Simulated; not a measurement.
Species: C₂H₃F₃, charge 0, singlet. C2H3F3 (SMILES CC(F)(F)F).
B3LYP-D3(BJ)/def2-TZVP minimum from the program:
```xyz
8

C      1.4528    -0.2629     0.0397
C     -0.0242     0.0044    -0.0007
F     -0.6487    -0.7640    -0.9188
F     -0.2935     1.2903    -0.3127
F     -0.6123    -0.2450     1.1891
H      1.6222    -1.3074     0.2939
H      1.9133     0.3760     0.7906
H      1.8835    -0.0493    -0.9367
```
Charge 0, spin multiplicity 1.

Total energies in hartree. Radicals and triplets start from unrestricted determinants; spin-orbit coupling is neglected. Correlated methods leave the cores frozen. No relativity. For partners of very few electrons the exact lower level stands in for a higher one.

```csv
species,HF/cc-pVTZ,CCSD(T)/cc-pVTZ,HF/cc-pVQZ,CCSD(T)/cc-pVQZ,CCSD(T)/cc-pVDZ,CCSDT(Q)/cc-pVDZ
"1: C2H3F3 (1,1,1-trifluoroethane, SMILES CC(F)(F)F)",-375.96585,-377.10338,-375.99527,-377.22275,-376.71628,-376.71870
2: C (triplet),-37.69157,-37.78076,-37.69331,-37.78654,-37.76038,-37.76071
3: F (doublet),-99.40552,-99.62036,-99.41377,-99.65026,-99.52757,-99.52776
4: H (doublet),-0.49981,-0.49981,-0.49995,-0.49995,-0.49928,-0.49928
```

**Question.** Work out the enthalpy of formation at 298 K (by atomisation, with harmonic B3LYP-D3(BJ) thermal terms and the atoms' measured values of the G2/97 table; no spin-orbit terms) in kcal/mol: take Hartree-Fock from cc-pVQZ, extrapolate the CCSD(T) correlation energy as X^-3 (X = 3, 4), and add CCSDT(Q) - CCSD(T) in cc-pVDZ. The further terms named in the bracket sum to +0.92412 hartree. 1 hartree = 627.51 kcal/mol.

**Answer.** 
Species 1: correlation (64·(-1.22748) - 27·(-1.13753))/37 = -1.29312; step -0.00242; E1 = -375.99527 + (-1.29312) + (-0.00242) = -377.29081
Species 2: correlation (64·(-0.09323) - 27·(-0.08919))/37 = -0.09618; step -0.00033; E2 = -37.69331 + (-0.09618) + (-0.00033) = -37.78982
Species 3: correlation (64·(-0.23649) - 27·(-0.21484))/37 = -0.25229; step -0.00019; E3 = -99.41377 + (-0.25229) + (-0.00019) = -99.66625
Species 4: correlation (64·(0.00000) - 27·(0.00000))/37 = 0.00000; step +0.00000; E4 = -0.49995 + (0.00000) + (+0.00000) = -0.49995
+1·E1 -2·E2 -3·E3 -3·E4 +0.92412 = -0.28845 hartree = -181.0 kcal/mol. Measured: -178.0 kcal/mol, -744.6 kJ/mol (CRC Handbook, as tabulated in the package chemicals); atomic spin-orbit terms, which the calculations lack, would raise the computed values. The composite differs from it by -3.0 kcal/mol; core, relativistic and spin-orbit terms are not in it. Part of the gap may also come from the remaining basis-set error, or from a fault of the table, which was not checked at its source.
